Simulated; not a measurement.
Consider the formal loss of a carbene: `C[SiH2][SiH](C)F` → `C[SiH2][SiH2]F` + `[CH2]` (triplet).

Gas-phase electronic energies from the program, PBE0-D4/def2-TZVP geometries. CCSD(T)/CBS is the MP2 limit (def2-TZVPP, def2-QZVPP) plus CCSD(T) − MP2 in def2-TZVPP, frozen cores. This one scheme is used for every species. Functionals use def2-TZVPP. Triplets are unrestricted, without spin–orbit coupling. One conformer a species, not always the lowest.

(1) Is it downhill or uphill in electronic energy at CCSD(T)/CBS, and by how much? (Best estimate.)

(2) What do these levels give: LDA (SPW92), PBE-D4, revPBE-D4, B97M-V, r2SCAN0-D4, B2PLYP, BLYP, BHLYP, LC-ωPBE, CCSD/def2-SVP, HF/def2-QZVPP, MP2/CBS(def2)? (Best estimate.)

Largest T1 diagnostic among the species: 0.012.

## Answers

(1) The calculation gave: Uphill: ΔE = +5.03 eV.

(2) Computed: LDA (SPW92) 5.78, PBE-D4 5.10, revPBE-D4 4.95, B97M-V 5.06, r2SCAN0-D4 4.78, B2PLYP 4.92, BLYP 4.79, BHLYP 4.74, LC-ωPBE 4.92, CCSD/def2-SVP 4.65, HF/def2-QZVPP 3.44, MP2/CBS(def2) 5.18 eV.

The D4 term adds +0.11 eV with B3LYP and +0.06 eV with PBE0; it sums over pairs of atoms, weighted by their polarisabilities, and B3LYP, whose exchange is more repulsive, gets the larger term. From BLYP to BHLYP (50 % exact exchange), in def2-TZVPP and without D4, ΔE moves by −0.05 eV.

B3LYP here is the variant with VWN-RPA as its local correlation; programs differ in this.

Wall-clock times of runs on species here (3 to 14 atoms): revPBE-D4/def2-TZVPP single point (3 runs), 0.46 to 1.6 s each on 2 to 4 threads; CCSD(T)/def2-SVP single point (3 runs), 0.46 to 3.3 s each on 2 to 4 threads; CCSD(T)/def2-QZVPP single point, 5.5 s on 2 threads; PBE0-D4/def2-TZVP vibrational analysis (3 runs), 1.9 s to 1.8 min each on 2 to 4 threads. They ran on various AMD EPYC processors. The hosts were shared with other jobs. The program was a development build.
